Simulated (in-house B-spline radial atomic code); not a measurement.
Configurations of neutral copernicium, with energies counted from [Rn] 5f14 6d10 7s2. Level of theory: Dirac-Hartree-Fock, average of configuration, Fermi nucleus of rms radius 6.07159 fm; calculated with a B-spline radial code for spherical atoms. Energies include first-order Breit, QED and recoil terms.

Occupations are held fixed; configurations that lie above the ionisation limit could autoionise.

| configuration | E - E(ref) (eV) | highest orbital | its <r> (bohr) |
| --- | --- | --- | --- |
| [Rn] 5f14 6d10 7s1 10p1 | 11.018 | 10p3/2 | 37.23 |
| [Rn] 5f14 6d10 7s1 9f1 | 11.295 | 9f5/2 | 67.42 |
| [Xe] 4f14 5d10 5f14 6s2 6p5 6d10 7s2 8s1 | 74.667 | 8s1/2 | 7.795 |
| [Xe] 4f14 5d10 5f14 6s2 6p5 6d10 7s2 9d1 | 76.854 | 9d5/2 | 35.39 |
| [Rn] 5f13 6d10 7s2 10p1 | 78.819 | 10p3/2 | 36.45 |
| [Rn] 5f13 6d10 7s2 9d1 | 78.851 | 9d5/2 | 35.34 |
| [Xe] 4f14 5d9 5f14 6s2 6p6 6d10 6f1 7s2 | 293.12 | 6f5/2 | 17.97 |
| [Xe] 4f14 5d9 5f14 6s2 6p6 6d10 7s2 11p1 | 293.58 | 11p3/2 | 52.94 |
| [Xe] 4f14 5d9 5f14 6s2 6p6 6d10 7s2 9f1 | 293.7 | 9f5/2 | 67.42 |

(1) How far above the reference does [Rn] 5f14 6d9 7s2 7f1 lie?

(2) How far above the reference does [Xe] 4f14 5d10 5f14 6s2 6p5 6d10 6f1 7s2 lie?

(3) How far above the reference does [Rn] 5f13 6d10 6g1 7s2 lie?

## Answers

(1) 11.101 eV; its least bound orbital is 7f5/2 with <r> = 31.45 bohr.

(2) 76.538 eV; its least bound orbital is 6f5/2 with <r> = 17.97 bohr.

(3) 79.009 eV; its least bound orbital is 6g9/2 with <r> = 44 bohr.

Cost: 18 timed runs behind this needed 1.8 to 9.5 s of wall time each (median 6.3 s), on one thread (processor not recorded).
